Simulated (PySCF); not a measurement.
# How methods differ on the excitation energy of Po⁺

Po⁺ [Xe] 4f14 5d10 6s2 6p3 (4S) → Po⁺ [Xe] 4f14 5d10 6s1 6p3 7s1 (6S), as a difference of total energies. All numbers are calculated (PySCF 2.14, the spin-free X2C one-electron Hamiltonian (Gaussian nucleus), in aug-cc-pwCVTZ-DK3 with one added diffuse shell each of s, d, f type (12s10p9d6f1g, 138 functions)). The calculations carry no spin-orbit coupling.

```
method  excitation energy (eV)
   UHF                  16.886
 TPSSh                  19.107
revPBE                  19.085
```

Spin-orbit coupling is strong in these open shells (close to jj coupling). The scalar numbers leave it out and a first-order estimate fails, so it can dominate the gap to the real levels.

The promoted electron is Rydberg-like, and one or two diffuse shells describe it only roughly, which tends to raise the upper state.
